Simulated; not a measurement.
Series: metal phthalocyanines. Gas-phase values, no solvent. Each species was relaxed from one start; no search for lower structures was made at this level. Multiplicities of some members were assumed. In the def2 sets, heavy atoms carry core potentials.

The dipole moment from two functionals at the same geometries (PBE-D3(BJ)/def2-SVP), both: PBE-D3(BJ)/def2-SVP and B3LYP-D3(BJ)/def2-SVP. B3LYP has the VWN-RPA correlation part, as in Gaussian.

| species | PBE-D3(BJ)/def2-SVP (D) |
|---|---|
| Co, multiplicity 2 | 0.00 |
| Ni, multiplicity 1 | 0.00 |
| Cu, multiplicity 2 (Cu phthalocyanine) | 0.00 |
| Zn, multiplicity 1 (Zn phthalocyanine) | 0.00 |
| Pd, multiplicity 1 (Pd phthalocyanine) | 0.00 |
| Pt, multiplicity 1 (Pt phthalocyanine) | 0.00 |
| vanadyl, multiplicity 2 (vanadyl phthalocyanine) | 2.17 |
| titanyl, multiplicity 1 (titanyl phthalocyanine) | 2.83 |
| chloroaluminium, multiplicity 1 (chloroaluminium phthalocyanine) | 2.95 |
| F16, Zn (hexadecafluoro Zn phthalocyanine) | 0.00 |

What does B3LYP-D3(BJ)/def2-SVP give for each?


- Co, multiplicity 2: 0.00
- Ni, multiplicity 1: 0.00
- Cu, multiplicity 2 (Cu phthalocyanine): 0.00
- Zn, multiplicity 1 (Zn phthalocyanine): 0.00
- Pd, multiplicity 1 (Pd phthalocyanine): 0.00
- Pt, multiplicity 1 (Pt phthalocyanine): 0.00
- vanadyl, multiplicity 2 (vanadyl phthalocyanine): 2.37
- titanyl, multiplicity 1 (titanyl phthalocyanine): 3.04
- chloroaluminium, multiplicity 1 (chloroaluminium phthalocyanine): 3.13
- F16, Zn (hexadecafluoro Zn phthalocyanine): 0.00
Over these rows, drawn at random from the members with no instability flagged (it was tested for open shells, ions and some series alone), PBE minus B3LYP-D3(BJ): mean -0.06 D, from -0.21 D to 0.00 D.
